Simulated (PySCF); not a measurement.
Basis-set dependence of population analyses: `C#[C][GeH2][SiH3]`

Species: C2H6GeSi.
Numbering: `[CH:1]#[C:2][GeH2:3][SiH3:4]` (hydrogens: H5 on C1; H6, H7 on Ge3; H8, H9, H10 on Si4)

PBE0 throughout (PySCF), one geometry, spherical d and f functions. Geometry: PBE0-D3(BJ)/def2-SVP; no solvent, vibrations or thermal averaging. The calculation is non-relativistic, for germanium too. Atoms taken as equivalent share a column and are averaged.

Mulliken charges (e):

```tsv
basis	functions	C1	C2	Ge3	Si4	H5	H6/H7	H8/H9/H10
STO-3G	43	-0.154	-0.207	+0.294	+0.404	+0.109	-0.064	-0.106
pcSseg-0	68	-0.386	-0.333	+0.343	+0.098	+0.282	+0.017	-0.013
6-31G	70	-0.335	-0.162	+0.348	+0.225	+0.260	-0.044	-0.083
6-31G*	90	-0.189	-0.019	-0.162	+0.182	+0.235	+0.047	-0.047
cc-pVDZ	103	-0.133	-0.042	+0.203	+0.084	+0.021	-0.031	-0.024
def2-SVP	108	-0.221	-0.009	+0.229	+0.178	+0.049	-0.042	-0.047
aug-cc-pVDZ	163	+1.342	-0.932	-0.210	-0.945	-0.464	+0.215	+0.260
def2-TZVP	183	-0.354	+0.022	+0.117	-0.009	+0.180	+0.026	-0.003
cc-pVTZ	221	-0.110	-0.245	+0.328	+0.040	+0.157	-0.066	-0.013
```

IAO charges (e):

```tsv
basis	functions	C1	C2	Ge3	Si4	H5	H6/H7	H8/H9/H10
STO-3G	43	-0.168	-0.320	+0.536	+0.367	+0.153	-0.112	-0.115
pcSseg-0	68	-0.177	-0.277	+0.329	+0.124	+0.194	-0.039	-0.038
6-31G	70	-0.192	-0.281	+0.370	+0.165	+0.202	-0.053	-0.053
6-31G*	90	-0.188	-0.287	+0.358	+0.297	+0.198	-0.057	-0.088
cc-pVDZ	103	-0.197	-0.287	+0.383	+0.287	+0.201	-0.064	-0.086
def2-SVP	108	-0.189	-0.284	+0.381	+0.301	+0.195	-0.067	-0.090
aug-cc-pVDZ	163	-0.209	-0.285	+0.386	+0.289	+0.205	-0.064	-0.086
def2-TZVP	183	-0.206	-0.291	+0.393	+0.320	+0.205	-0.068	-0.095
cc-pVTZ	221	-0.205	-0.291	+0.394	+0.305	+0.206	-0.067	-0.091
```

Question: Which scheme is steadiest as the basis changes?

Answer: Largest range over the bases for any column: IAO 0.24 e, Mulliken 1.73 e. IAO charges move least and Mulliken charges most, counted in e. Without the minimal STO-3G basis the ranges are IAO 0.20, Mulliken 1.73 e.

Question: How much do the charges still move between the two largest bases, def2-TZVP and cc-pVTZ?

Answer: At most, over all atoms: Mulliken 0.267 e, IAO 0.015 e.

Question: What do the same runs give for the total energy, the frontier levels and the dipole moment?

Answer: 
```json
{"basis": "STO-3G", "energy (Eh)": "-2417.5913", "HOMO (eV)": "-5.21", "LUMO (eV)": "4.71", "μ (D)": "1.04"}
{"basis": "pcSseg-0", "energy (Eh)": "-2442.8435", "HOMO (eV)": "-8.01", "LUMO (eV)": "0.10", "μ (D)": "0.22"}
{"basis": "6-31G", "energy (Eh)": "-2445.3323", "HOMO (eV)": "-7.65", "LUMO (eV)": "0.27", "μ (D)": "0.18"}
{"basis": "6-31G*", "energy (Eh)": "-2445.4430", "HOMO (eV)": "-7.54", "LUMO (eV)": "0.25", "μ (D)": "0.19"}
{"basis": "cc-pVDZ", "energy (Eh)": "-2445.7203", "HOMO (eV)": "-7.66", "LUMO (eV)": "0.13", "μ (D)": "0.25"}
{"basis": "def2-SVP", "energy (Eh)": "-2445.3407", "HOMO (eV)": "-7.74", "LUMO (eV)": "0.09", "μ (D)": "0.21"}
{"basis": "aug-cc-pVDZ", "energy (Eh)": "-2445.7259", "HOMO (eV)": "-7.76", "LUMO (eV)": "-0.23", "μ (D)": "0.30"}
{"basis": "def2-TZVP", "energy (Eh)": "-2445.7898", "HOMO (eV)": "-7.77", "LUMO (eV)": "-0.07", "μ (D)": "0.28"}
{"basis": "cc-pVTZ", "energy (Eh)": "-2445.8287", "HOMO (eV)": "-7.76", "LUMO (eV)": "-0.04", "μ (D)": "0.25"}
```

The dipole is fixed by the density alone, so its range of 0.86 D shows that the density itself changes with the basis, not only its division among atoms.

Run times: 9 timed runs behind this (inputs of 10 atoms) took 5.8 to 48 s of wall time each (median 15 s), on one thread of Arm Neoverse N1. Of these: PBE0/STO-3G NMR shielding, 5.8 s; PBE0/6-31G NMR shielding, 11 s; PBE0/6-31G* NMR shielding, 15 s; PBE0/cc-pVDZ NMR shielding, 17 s; PBE0/aug-cc-pVDZ NMR shielding, 30 s; PBE0/cc-pVTZ NMR shielding, 48 s. Each time covers all that its run computed. The hosts were shared with other jobs.
